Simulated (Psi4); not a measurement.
Cl2Mg, singlet, geometry from GFN2-xTB of the parent state (such geometries of metal compounds can be far from the true shape).

Psi4 was given this input:
```
memory 2 GB

molecule {
0 1
  Mg    0.00000000    0.00000000    0.00000000
  Cl   -0.00000000   -0.00000000   -2.17107165
  Cl    0.00000000    0.00000000    2.17107165
}

set basis def2-svp

energy('cam-b3lyp')
print_variables()
```

Task: Give the number of basis functions at the level CAM-B3LYP/def2-SVP run with Psi4.

Result: 54

Task: What total energy does CAM-B3LYP/def2-SVP give?

Result: -1120.299467 Ha

Task: What nuclear repulsion energy does CAM-B3LYP/def2-SVP give?

Result: 134.6664 Eh

Task: Predict the dipole moment from CAM-B3LYP/def2-SVP.

Result: 0.00 D
